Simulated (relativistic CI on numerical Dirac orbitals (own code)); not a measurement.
**Cn⁵⁸⁺: computed level list**

Method of calculation: Dirac-Coulomb-Breit CI, KLI orbitals optimised for each configuration, a model potential for QED, unscaled Slater integrals (own radial code, finite nucleus).

Configuration list (outside the closed core [Ar] 3d10 4p6): 4s2.4d10.4f8, 4s2.4d9.4f9, 4s2.4d8.4f10, 4s2.4d10.4f7.5s, 4s2.4d10.4f6.5s2, 4s.4d10.4f9, 4s2.4d10.4f7.6s, 4d10.4f10, 4s2.4d10.4f7.7s, 4s.4d10.4f7.5s2. Levels of other configurations are missing.

The lowest level is 4s2.4d10.4f8 5G_6, with 28 % of that term; Hund's rules for 4s2.4d10.4f8 give 7F with J = 6, of which the calculation keeps J, while another term leads.

```
No.  Configuration  Term   J   E (eV)   %  Next component (%)  Lifetime (s)
  1   4s2.4d10.4f8    5G   6   0.0000  28               27 3H              
  2   4s2.4d10.4f8    3F   4   1.9279  27               17 5D      2.76e+04
  3   4s2.4d10.4f8    3P   2   9.4284  24               21 3D      1.15e+01
  4   4s2.4d10.4f8    3P   0  20.5140  50               26 5D      7.01e-01
  5   4s2.4d10.4f8    5G   5  34.7557  30               29 7F      1.44e-06
  6   4s2.4d10.4f8    7F   6  35.1269  31               20 3K      1.23e-06
  7   4s2.4d10.4f8    5D   3  36.9857  22               21 5F      1.11e-06
  8   4s2.4d10.4f8    5D   4  39.7827  30               25 3H      1.42e-06
  9   4s2.4d10.4f8    3M  10  40.6002  41               26 5L              
 10   4s2.4d10.4f8    3I   7  41.4771  29               23 3K      3.36e-06
 11   4s2.4d10.4f8    5D   1  41.6122  38               21 7F      1.24e-06
 12   4s2.4d10.4f8    3K   8  44.1527  36               18 5I      9.10e-03
 13   4s2.4d10.4f8    3G   5  44.7150  25               16 3H      2.94e-06
 14   4s2.4d10.4f8    3L   9  45.4344  33               22 5K      2.43e-03
 15   4s2.4d10.4f8    3H   6  46.6640  32               21 3I      9.63e-05
 16   4s2.4d10.4f8    3H   5  46.6962  26               23 3G      1.88e-06
 17   4s2.4d10.4f8    3F   3  46.8794  21               18 3G      3.76e-06
 18   4s2.4d10.4f8    3I   7  48.7475  31               20 3K      2.97e-05
 19   4s2.4d10.4f8    3F   2  48.9219  38               20 5G      3.46e-06
 20   4s2.4d10.4f8    3P   2  52.0562  28               18 5P      1.61e-05
 21   4s2.4d10.4f8    5D   3  53.1675  25               20 3F      3.78e-06
 22   4s2.4d10.4f8    3F   4  53.4256  21               17 3H      5.85e-05
 23   4s2.4d10.4f8    3H   6  53.7156  27               20 5H      6.62e-05
 24   4s2.4d10.4f8    3H   4  54.2885  21               20 1G      4.37e-05
 25   4s2.4d10.4f8    3K   8  54.5845  35               20 3L      3.47e-04
 26   4s2.4d10.4f8    3F   2  55.0864  30               14 3P      2.53e-06
 27   4s2.4d10.4f8    3P   0  56.5155  45               28 5D      3.58e-05
 28   4s2.4d10.4f8    3H   5  57.4065  22               19 3G      4.32e-05
 29   4s2.4d10.4f8    3D   1  59.3103  31               30 3P      2.59e-06
 30   4s2.4d10.4f8    3I   7  59.3350  33               21 3K      5.87e-05
```

Energies count from the lowest computed level; lifetimes are radiative, by E1, M1, E2, M2 decay to levels of this space only; some are left blank where a channel outside the calculation adds to the decay or the decay crosses a small, uncertain gap.

The mean weight of the leading LS term, summed over parents, in these 30 levels is 30 %, and that of the leading jj configuration (from the same eigenvectors) 94 %, so jj coupling describes them better and the LS labels are nominal.

At this charge energies of transitions that change n are usually good to better than 1 %, and those within a shell (Δn = 0) to a few per cent.

LS names give the leading component of a level, which can be under half, so a name can repeat, a term be missing and a line seem to break the LS rules.

Time and hardware: the calculation behind this took 35 s of wall time on one thread (processor not recorded).
